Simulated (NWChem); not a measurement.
```csv
,SMILES,formula,geometry optimised at
A,C(#C)B(O)CO,C3H5BO2,PBE0/def2-SVP
B,C=CB(O)C=O,C3H5BO2,PBE0/def2-SVP
C,O(CC)B(F)F,C2H5BF2O,PBE0/def2-SVP
D,C(CB(F)F)O,C2H5BF2O,PBE0/def2-SVP
```

**Question.** Rank by dipole moment, lowest first, as NWChem gives it at PBE/def2-TZVP. Flexible species stand in one conformer each, which need not be the lowest.

**Answer.** D (1.54 D), B (1.84 D), C (2.35 D), A (3.14 D)
